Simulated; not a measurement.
Results of a calculation; reference values are marked as such.
All-electron atom: Fr55+ in [Ar] 3d10 4s2 4p2. Level of theory: Dirac Kohn-Sham, PBE, spin-unpolarised, spherical densities, finite nucleus; open shells fill j = l - 1/2 first; Fermi nuclear charge, rms radius 5.6951 fm (a radial shooting solver on a logarithmic mesh with Libxc functionals).

Spin-orbit splittings of the eigenvalues, e(l+1/2) - e(l-1/2), with zeta = 2 splitting/(2l+1) and mean radii in bohr:

shell,occ.,splitting (eV),zeta (eV),<r> j=l-1/2,<r> j=l+1/2
2p,6,2919,1946,0.05002,0.05952
3p,6,689.8,459.9,0.1478,0.1639
3d,10,146.1,58.44,0.1414,0.1462
4p,2,236.7,157.8,0.3066,0.3294
4d,0,50.61,20.24,0.3146,0.3209

Run time: the run behind this needed 0.1 s of wall time on one thread (processor not recorded).
